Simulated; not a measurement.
Values are calculated unless marked as measured or tabulated.
Ra32+, 56 electrons, occupied as [Kr] 4d10 4f10 (the NIST ground configuration).

Level of theory: Dirac Kohn-Sham, exchange-only PBE, spin-unpolarised, spherical densities, finite nucleus; open shells fill j = l - 1/2 first; Fermi nuclear charge, rms radius 5.7211 fm (a radial shooting solver on a logarithmic mesh with Libxc functionals).

Energy parts (eV):
| part | energy |
|---|---|
| total | -667366.52 |
| kinetic | 800796.01 |
| electron-nucleus | -1647592.35 |
| Hartree | 190222.15 |
| exchange | -10792.33 |

Orbitals (lengths in bohr, moments of r in powers of bohr; r(90%) holds 90 % of the orbital's charge):
| orbital | occ. | eigenvalue (eV) | <r^2> | <1/r> | <r> | r(90%) | small-component weight |
|---|---|---|---|---|---|---|---|
| 1s1/2 | 2 | -104962.5 | 0.0002964 | 113.4 | 0.01457 | 0.0269 | 1.15e-01 |
| 2s1/2 | 2 | -20125.35 | 0.004397 | 28.42 | 0.06045 | 0.0953 | 2.68e-02 |
| 2p1/2 | 2 | -19433.19 | 0.003054 | 28.40 | 0.04919 | 0.0828 | 2.70e-02 |
| 2p3/2 | 4 | -16355.86 | 0.004223 | 21.65 | 0.05887 | 0.0957 | 2.32e-02 |
| 3s1/2 | 2 | -5759.819 | 0.02831 | 10.41 | 0.1569 | 0.231 | 9.19e-03 |
| 3p1/2 | 2 | -5443.309 | 0.02552 | 10.32 | 0.1477 | 0.223 | 9.14e-03 |
| 3p3/2 | 4 | -4739.340 | 0.03163 | 8.551 | 0.1650 | 0.247 | 8.04e-03 |
| 3d3/2 | 4 | -4226.250 | 0.02385 | 8.450 | 0.1426 | 0.222 | 7.93e-03 |
| 3d5/2 | 6 | -4079.931 | 0.02549 | 8.077 | 0.1478 | 0.228 | 7.65e-03 |
| 4s1/2 | 2 | -2132.089 | 0.1276 | 4.561 | 0.3362 | 0.480 | 3.43e-03 |
| 4p1/2 | 2 | -1990.352 | 0.1269 | 4.464 | 0.3341 | 0.483 | 3.34e-03 |
| 4p3/2 | 4 | -1799.307 | 0.1517 | 3.864 | 0.3658 | 0.526 | 2.95e-03 |
| 4d3/2 | 4 | -1570.172 | 0.1488 | 3.706 | 0.3600 | 0.530 | 2.77e-03 |
| 4d5/2 | 6 | -1533.171 | 0.1562 | 3.580 | 0.3692 | 0.542 | 2.67e-03 |
| 4f5/2 | 6 | -1237.467 | 0.1410 | 3.353 | 0.3498 | 0.533 | 2.37e-03 |
| 4f7/2 | 4 | -1227.448 | 0.1441 | 3.307 | 0.3539 | 0.538 | 2.34e-03 |

The highest occupied level is 4f7/2 at -1227.4 eV. Summed over all electrons, <r^2> = 4.585 bohr^2, which gives a Langevin (diamagnetic) susceptibility term of -3.63 x 10^-6 cm^3/mol. The density falls to 0.001 e/bohr^3 at r = 1.13 bohr. The electron density at the nucleus is 4.426e+06 e/bohr^3.

The calculation behind this needed 0.1 s of wall time on one thread (processor not recorded).
